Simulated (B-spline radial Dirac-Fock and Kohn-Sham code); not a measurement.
**Relativistic shifts of the levels of Bh⁸⁸⁺**

System: the Bh⁸⁸⁺ ion, 1s2 2s2 2p6 3s2 3p6 3d1 (predicted ground configuration).

Both columns are ΔSCF binding energies of the configuration average from a radial atomic solver: non-relativistic Hartree-Fock with a point nucleus, and Dirac-Fock with a finite nucleus and the Coulomb interaction alone, averaged over the two j levels with weights 2j+1.

```csv
shell,Hartree-Fock (eV),Dirac-Fock (eV),shift (eV),shift (%)
1s,146359.4,178676.4,+32316.92,+22.08
2s,32736.3,42274.5,+9538.20,+29.14
2p,32098.4,35638.1,+3539.76,+11.03
3s,13499.0,16412.6,+2913.66,+21.58
3p,13216.9,14494.2,+1277.34,+9.66
3d,12847.0,13048.3,+201.39,+1.57
```

Relativity binds 1s, 2s, 2p, 3s, 3p, 3d more strongly, among those listed most of all 2s in relative terms.

Values without a named source are computed, but for edge energies of neutral atoms, which are taken from tables.
